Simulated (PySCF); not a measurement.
## `C[Si@@H](N)[C@@H]1CCO1`, C$_{4}$H$_{11}$NOSi

Cartesian coordinates in Å; atom numbers follow the order of the lines, from 1:
```xyz
18

C    -1.580    1.917    0.160
Si   -1.145    0.119    0.580
N    -1.511   -0.829   -0.812
C     0.733   -0.111    0.812
C     1.644    0.084   -0.407
C     1.924   -1.411   -0.269
O     1.051   -1.527    0.851
H    -1.274    2.595    0.950
H    -2.652    2.029    0.034
H    -1.106    2.246   -0.759
H    -1.794   -0.283    1.841
H    -2.445   -0.814   -1.189
H    -1.146   -1.768   -0.835
H     1.117    0.371    1.716
H     2.501    0.735   -0.254
H     1.126    0.364   -1.321
H     1.596   -2.034   -1.107
H     2.953   -1.677   -0.004
```

Method: PySCF 2.14.0, TDDFT wB97X-D/def2-SVPD circular dichroism and optical rotation, one conformer, gas phase. Geometry: GFN2-xTB.

The molecule is flexible and this is one conformer; a measurement averages over conformers. States above about 8.6 eV (minus the energy of the highest occupied orbital) lie near or above the ionisation threshold and depend on the basis.

(1) Assign R or S to each stereocentre.

(2) List the lowest 16 singlet excitations with oscillator and rotatory strengths.

## Answers

(1) Si2 R, C4 R.

(2) Rotatory strengths R in 10⁻⁴⁰ esu² cm², velocity form and length form (origin at the centre of mass); f in length form.
| state | E (eV) | λ (nm) | f | R (velocity) | R (length) | main |
| --- | --- | --- | --- | --- | --- | --- |
| 1 | 6.40 | 194 | 0.003 | -7.3 | -6.7 | HOMO→LUMO+1 0.73 |
| 2 | 6.77 | 183 | 0.013 | -15.8 | -15.5 | HOMO−1→LUMO 0.38, HOMO→LUMO 0.31 |
| 3 | 7.04 | 176 | 0.025 | +11.9 | +12.4 | HOMO→LUMO 0.37, HOMO→LUMO+2 0.32 |
| 4 | 7.29 | 170 | 0.012 | +20.6 | +19.2 | HOMO→LUMO+3 0.53, HOMO→LUMO+2 0.18 |
| 5 | 7.61 | 163 | 0.049 | -13.8 | -13.7 | HOMO−1→LUMO+1 0.62, HOMO−1→LUMO 0.10 |
| 6 | 7.67 | 162 | 0.010 | -14.9 | -15.0 | HOMO→LUMO+2 0.29, HOMO→LUMO+3 0.19 |
| 7 | 7.95 | 156 | 0.010 | +5.7 | +5.0 | HOMO→LUMO+4 0.49, HOMO→LUMO+6 0.24 |
| 8 | 8.17 | 152 | 0.026 | +15.5 | +13.4 | HOMO→LUMO+6 0.25, HOMO→LUMO+4 0.21 |
| 9 | 8.22 | 151 | 0.061 | +8.4 | +7.4 | HOMO−1→LUMO+3 0.31, HOMO→LUMO+5 0.27 |
| 10 | 8.33 | 149 | 0.007 | +8.0 | +8.3 | HOMO→LUMO+6 0.21, HOMO→LUMO+5 0.18 |
| 11 | 8.50 | 146 | 0.025 | -28.7 | -28.2 | HOMO−2→LUMO+1 0.37, HOMO−1→LUMO+6 0.08 |
| 12 | 8.54 | 145 | 0.002 | -0.6 | -0.1 | HOMO−2→LUMO+1 0.19, HOMO−1→LUMO+5 0.12 |
| 13 | 8.61 | 144 | 0.023 | -34.0 | -32.6 | HOMO−3→LUMO+1 0.62 |
| 14 | 8.69 | 143 | 0.041 | -31.9 | -29.9 | HOMO→LUMO+7 0.33, HOMO−1→LUMO+8 0.18 |
| 15 | 8.73 | 142 | 0.043 | +16.8 | +17.0 | HOMO→LUMO+7 0.19, HOMO−1→LUMO+3 0.18 |
| 16 | 8.84 | 140 | 0.007 | +13.2 | +13.2 | HOMO−1→LUMO+4 0.25 |

Among the states computed, the strongest CD band (largest |R|) is state 13. The largest dissymmetry factor in size, g = 4R/(D+G), with D and G the electric and magnetic dipole strengths, is +0.021 for state 16 (velocity form, f = 0.008), among bands with |R| over 0.5. The mirror image has the same energies and oscillator strengths and all R with the opposite sign.

Run time: the PySCF run behind this (18 atoms in its input) took 2 min of wall time on one thread of Arm Neoverse V1, with a peak memory of 1.1 GiB. The host was shared with other jobs.
